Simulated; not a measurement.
The numbers below are computed, except where a source is named.
All-electron atom: the gallium ion Ga2+ in [Ar] 3d10 4s1. Code: a radial shooting solver on a logarithmic mesh with Libxc functionals. Model: scalar-relativistic Kohn-Sham, LDA (Slater exchange, VWN5 correlation), spin-polarised, spherical densities, point nucleus; open shells are filled with parallel spins first.

Normalised radial functions P(r) = r R(r), r in bohr:

r	3s down	3p down	4p up
0.006278	0.2223	0.0131	0.0035
0.00824	0.2713	0.0215	0.0057
0.01073	0.3222	0.0346	0.0092
0.01408	0.3730	0.0559	0.0149
0.01849	0.4131	0.0890	0.0237
0.02426	0.4284	0.1388	0.0370
0.03185	0.3992	0.2109	0.0562
0.04147	0.3074	0.3058	0.0814
0.05444	0.1302	0.4274	0.1137
0.07145	-0.1291	0.5593	0.1484
0.09379	-0.4300	0.6667	0.1761
0.1221	-0.6719	0.6918	0.1809
0.1603	-0.7339	0.5650	0.1438
0.2104	-0.4833	0.2315	0.0505
0.2762	0.0863	-0.2852	-0.0900
0.3625	0.7852	-0.8455	-0.2326
0.472	1.2778	-1.2255	-0.3044
0.6196	1.3568	-1.2892	-0.2492
0.8132	1.0385	-1.0378	-0.0543
1.067	0.5829	-0.6458	0.2277
1.39	0.2409	-0.3117	0.4990
1.824	0.0653	-0.1061	0.6782
2.395	0.0108	-0.0238	0.6820
3.143	0.0009	-0.0031	0.5138
4.126	0.0000	-0.0002	0.2781
5.372	0.0000	0.0000	0.1046
7.052	0.0000	0.0000	0.0235

3s down: eigenvalue -167.83 eV, 2 radial nodes at r = 0.0630, 0.267 bohr, <r> = 0.653 bohr, 90 % of the charge inside 0.979 bohr. 3p down: eigenvalue -119.04 eV, 1 radial node at r = 0.240 bohr, <r> = 0.679 bohr, 90 % of the charge inside 1.05 bohr. 4p up (empty): eigenvalue -18.540 eV, 2 radial nodes at r = 0.234, 0.861 bohr, <r> = 2.46 bohr, 90 % of the charge inside 3.66 bohr.

Time and hardware: the run behind this took 0.15 s of wall time on one thread (processor not recorded).
